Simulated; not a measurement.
Species: the radium ion Ra+. Configuration: [Rn] 7p1 (not the ground configuration).

Calculated with a radial shooting solver on a logarithmic mesh with Libxc functionals: scalar-relativistic Kohn-Sham, PBE, spin-polarised, spherical densities, finite nucleus; open shells are filled with parallel spins first; Fermi nuclear charge, rms radius 5.7211 fm.

Energy parts (hartree):
part                       energy
total                 -24962.6417
kinetic                28827.3973
electron-nucleus      -62732.9996
Hartree                 9378.9028
exchange-correlation    -435.9422

Orbitals (lengths in bohr, moments of r in powers of bohr; r(90%) holds 90 % of the orbital's charge):
orbital,occ.,eigenvalue (hartree),r(90%),<r>
1s up,1,-3826.603,0.0269,0.01457
1s down,1,-3826.603,0.0269,0.01457
2s up,1,-703.5423,0.0954,0.06121
2s down,1,-703.5422,0.0954,0.06121
2p up,3,-593.1700,0.0922,0.05640
2p down,3,-593.1699,0.0922,0.05640
3s up,1,-174.7225,0.232,0.1579
3s down,1,-174.7224,0.232,0.1579
3p up,3,-143.6968,0.241,0.1611
3p down,3,-143.6967,0.241,0.1611
3d up,5,-114.8401,0.226,0.1463
3d down,5,-114.8400,0.226,0.1463
4s up,1,-43.06009,0.492,0.3439
4s down,1,-43.05997,0.492,0.3439
4p up,3,-32.90287,0.533,0.3687
4p down,3,-32.90275,0.533,0.3687
4d up,5,-22.02827,0.569,0.3842
4d down,5,-22.02813,0.569,0.3842
4f up,7,-10.27519,0.605,0.3877
4f down,7,-10.27504,0.605,0.3877
5s up,1,-9.15838,1.03,0.7318
5s down,1,-9.15807,1.03,0.7318
5p up,3,-6.12544,1.18,0.8255
5p down,3,-6.12514,1.18,0.8255
5d up,5,-2.80194,1.46,0.9956
5d down,5,-2.80144,1.46,0.9954
6s up,1,-1.54010,2.38,1.672
6s down,1,-1.53827,2.38,1.671
6p up,3,-0.86196,2.99,2.071
6p down,3,-0.85927,2.99,2.068
7p up,1,-0.20558,7.92,5.594

The highest occupied level is 7p up at -5.594 eV. The electron density at the nucleus is 4.848e+06 e/bohr^3 (large components only). Spin moment in Bohr magnetons: 1.

Timing: the run behind this needed 0.67 s of wall time on one thread (processor not recorded).
